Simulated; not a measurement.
`NB1B[SiH2]1`. The species carries charge 0 and has multiplicity 1.

| atom | x (Å) | y (Å) | z (Å) |
| --- | --- | --- | --- |
| N1 | 1.226 | 1.432 | -0.041 |
| B2 | 0.136 | 0.732 | -0.471 |
| B3 | -1.095 | -0.134 | -0.826 |
| Si4 | -0.755 | -1.364 | 0.531 |
| H5 | 1.153 | 2.343 | 0.383 |
| H6 | 2.170 | 1.093 | -0.125 |
| H7 | -1.777 | -0.271 | -1.788 |
| H8 | 0.187 | -1.067 | 1.644 |
| H9 | -1.245 | -2.764 | 0.693 |

(1) List the harmonic frequencies (cm⁻¹, unscaled) at PBE0-D4/def2-TZVP. (Estimate.)

(2) Is this a minimum?

(3) Give the ideal-gas thermochemistry at 298.15 K and 1 bar (rigid rotor, harmonic oscillator; point group C1, symmetry number 1).

Answers

(1) The program gave: 81, 167, 319, 387, 443, 485, 534, 560, 684, 719, 823, 902, 915, 978, 1530, 1646, 2184, 2215, 2692, 3601, 3690.

(2) Yes, all 21 modes are real.

(3) Zero-point energy 152.8 kJ/mol; H(298) − E = 171.8 kJ/mol; entropy 319.5 J/(mol·K), of which translation 161.6, rotation 105.6, vibration 52.2; G(298) − E = 76.5 kJ/mol. Modes under 100 cm⁻¹ are hindered rotations or soft bends, so the harmonic entropy is rough.

Wall-clock times of runs on this molecule (9 atoms): PBE0-D4/def2-TZVP relaxation, 30 s; PBE0-D4/def2-TZVP vibrational analysis, 89 s. They ran on 2 threads of Arm Neoverse V2. The hosts were shared, so the times are rough. The program was a development build.
